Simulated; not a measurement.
Results of a calculation; reference values are marked as such.
Species: Cf. Configuration: [Rn] 5f10 7s1.5 7p0.5 (fractional occupations, a model configuration).

Level of theory: Dirac Kohn-Sham, PBEsol, spin-unpolarised, spherical densities, finite nucleus; open shells are shared between the two j in proportion to 2j + 1; Fermi nuclear charge, rms radius 5.84 fm (estimated from 0.836 A^(1/3) + 0.57 fm) (a radial shooting solver on a logarithmic mesh with Libxc functionals).

Energy parts (eV):
| part | energy |
|---|---|
| total | -899817.77 |
| kinetic | 1141946.03 |
| electron-nucleus | -2359985.65 |
| Hartree | 332681.19 |
| exchange-correlation | -14459.35 |

Orbitals (lengths in bohr, moments of r in powers of bohr; <r^-3> diverges for s and p1/2; r(90%) holds 90 % of the orbital's charge):
orbital      occ.  eigenvalue (eV)  r(90%)  <r^-3>      <r>      <r^2>
1s1/2           2        -135065.8  0.0231       -  0.01241  0.0002183
2s1/2           2        -25851.92  0.0814       -  0.05118   0.003179
2p1/2           2        -25021.20  0.0700       -  0.04101   0.002153
2p3/2           4        -19758.09  0.0848   44560  0.05209   0.003310
3s1/2           2        -6655.409   0.198       -   0.1337    0.02062
3p1/2           2        -6267.587   0.190       -   0.1250    0.01836
3p3/2           4        -5034.990   0.217   11360   0.1448    0.02441
3d3/2           4        -4420.122   0.193    2036   0.1244    0.01816
3d5/2           6        -4179.551   0.201    1506   0.1301    0.01975
4s1/2           2        -1755.874   0.414       -   0.2888    0.09434
4p1/2           2        -1576.006   0.415       -   0.2859    0.09321
4p3/2           4        -1244.428   0.468    3105   0.3241     0.1193
4d3/2           4        -958.6865   0.471   529.7   0.3183     0.1167
4d5/2           6        -899.1597   0.486   380.2   0.3294     0.1247
4f5/2           6        -522.5737   0.482   97.59   0.3132     0.1142
4f7/2           8        -506.2580   0.489   90.52   0.3185     0.1179
5s1/2           2        -400.1373   0.832       -   0.5901     0.3895
5p1/2           2        -326.6235   0.865       -   0.6088     0.4165
5p3/2           4        -242.1744   0.980   786.3   0.6896     0.5340
5d3/2           4        -134.2247    1.10   114.0   0.7580     0.6529
5d5/2           6        -121.6764    1.14   80.30   0.7860     0.7021
6s1/2           2         -56.7609    1.86       -    1.306      1.909
6p1/2           2         -35.1415    2.11       -    1.460      2.404
6p3/2           4         -22.2059    2.54   110.8    1.740      3.430
5f5/2     4.28571          -5.8009    1.91   10.27    1.178      1.745
7s1/2         1.5          -4.5667    5.73       -    3.868      17.02
5f7/2     5.71429          -4.1843    2.02   9.112    1.231      1.935
7p1/2    0.166667          -1.7633    8.01       -    5.279      32.23
7p3/2    0.333333          -1.1401    9.77   5.333    6.423      47.76

The highest occupied level is 7p3/2 at -1.140 eV. The density falls to 0.001 e/bohr^3 at r = 5.12 bohr.

Run time: the run behind this took 0.3 s on one thread (processor not recorded).
